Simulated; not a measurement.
Values are calculated unless marked as measured or tabulated.
Ionisation ladder of xenon, from Xe XXI to Xe XXVIII. Each ion is in the ground configuration listed by NIST, and IE = E(next ion) - E(this ion). Level of theory: Dirac Kohn-Sham, PBE, spin-unpolarised, spherical densities, finite nucleus; open shells fill j = l - 1/2 first; Fermi nuclear charge, rms radius 4.7859 fm (a radial shooting solver on a logarithmic mesh with Libxc functionals).

species        configuration  E (hartree)  IE, Delta-SCF (eV)  IE, NIST (eV)       kind  error (eV)
Xe XXI     [Ar] 3d10 4s2 4p4  -7281.39535              617.55            616     theory        +1.6
Xe XXII    [Ar] 3d10 4s2 4p3  -7258.70077              651.07            650     theory        +1.1
Xe XXIII   [Ar] 3d10 4s2 4p2  -7234.77437              702.91            700     theory        +2.9
Xe XXIV    [Ar] 3d10 4s2 4p1  -7208.94286              737.88            736     theory        +1.9
Xe XXV         [Ar] 3d10 4s2  -7181.82638              825.02            818     theory        +7.0
Xe XXVI        [Ar] 3d10 4s1  -7151.50727              861.05          857.0  semi-emp.        +4.1
Xe XXVII           [Ar] 3d10  -7119.86419              1493.9           1493     theory        +0.9
Xe XXVIII           [Ar] 3d9  -7064.96512              1575.4           1571     theory        +4.4

Reference values: NIST Atomic Spectra Database (exp. = measured, semi-emp. = semi-empirical, theory = theoretical value adopted there). The ionisation energy per charge of the ion left behind rises most, in proportion, at Xe XXVII ([Ar] 3d10), from 33.117 to 55.329 eV. Spin polarisation and multiplet splitting are left out, so open shells lie too high by an amount that depends on their filling.

Beside tabulated values, note that spin-unpolarised runs miss the spin-polarisation part of the exchange energy of open shells.

Timing: 9 timed runs behind this needed 0.1 to 5.6 s of wall time each (median 0.12 s), on one thread (processor not recorded).
